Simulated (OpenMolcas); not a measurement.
Rn5+: CASPT2 settings compared

| Property | Result |
| --- | --- |
| Program | OpenMolcas 26.06 |
| Basis | ANO-RCC-VQZP [9s8p6d4f3g] |
| Scalar Hamiltonian | DKH2, point nucleus |
| Active space | 3 electrons in 4 orbitals (6s 6p) |
| State averaging | 2S+1 = 4 odd, 1 root (0 in the spin-orbit step); 2S+1 = 2 odd, 3 roots; 2S+1 = 4 even, 3 roots; 2S+1 = 2 even, 6 roots |
| Spin-orbit coupling | RASSI with atomic mean-field integrals over the reference wave functions, term energies averaged over their components |

Methods on the same reference wave functions:
A. CASSCF
B. SS-CASPT2, IPEA 0.3 Eh, imaginary shift 0.1 Eh (closed shells correlated: none)
C. SS-CASPT2, IPEA 0.35 Eh, imaginary shift 0.2 Eh (closed shells correlated: 5d)
D. SS-CASPT2, IPEA 0.35 Eh, sigma1 regulariser 0.05 Eh (closed shells correlated: 5d)

Energies in cm-1 above 6s2 6p 2P* 1/2.

| Level | A | B | C | D |
| --- | --- | --- | --- | --- |
| 6s2 6p 2P* 1/2 | 0.0 | 0.0 | 0.0 | 0.0 |
| 6s2 6p 2P* 3/2 | 38581 | 38580 | 38580 | 38580 |
| 6s 6p2 4P 1/2 | 105388 | 107640 | 113530 | 113530 |
| 6s 6p2 4P 3/2 | 127252 | 129940 | 136350 | 136330 |

Among B to D the level of the table that moves most is 6s 6p2 4P 3/2, by 6400 cm-1 (lowest in B, highest in C). Moves below CASPT2's spread within the term are not significant.

The lowest spin-free term lies below A's lowest term by 0.024 hartree in B, 0.473 hartree in C, 0.473 hartree in D.

Over all roots computed the reference weight is 0.92 to 1.00 in B, 0.86 to 0.95 in D; the roots of lowest weight are the least certain, and an intruder state may touch them. Some high roots are left out of the spin-orbit mixing, which shifts the levels that they would mix with. Terms of s pⁿ other than that of highest spin mix with s² pⁿ⁻² d, which this space lacks; all of them can be thousands of cm-1 off, and some have no real level of that name. Spin-orbit splittings of 6p shells tend to come out small when the coupling is added on scalar orbitals. Levels of configurations outside the active space are missing. The table leaves out levels that lie high or whose names do not pair safely across all columns.

* marks odd parity.

Time and hardware: 4 timed runs behind this took 3.9 to 20 s of wall time each, on one thread of Intel Xeon 6975P-C (Granite Rapids). Launch command: `OMP_NUM_THREADS=1 MOLCAS_MEM=2252 MOLCAS_PROJECT=a pymolcas a.inp > a.log`. The hosts were shared with other jobs.
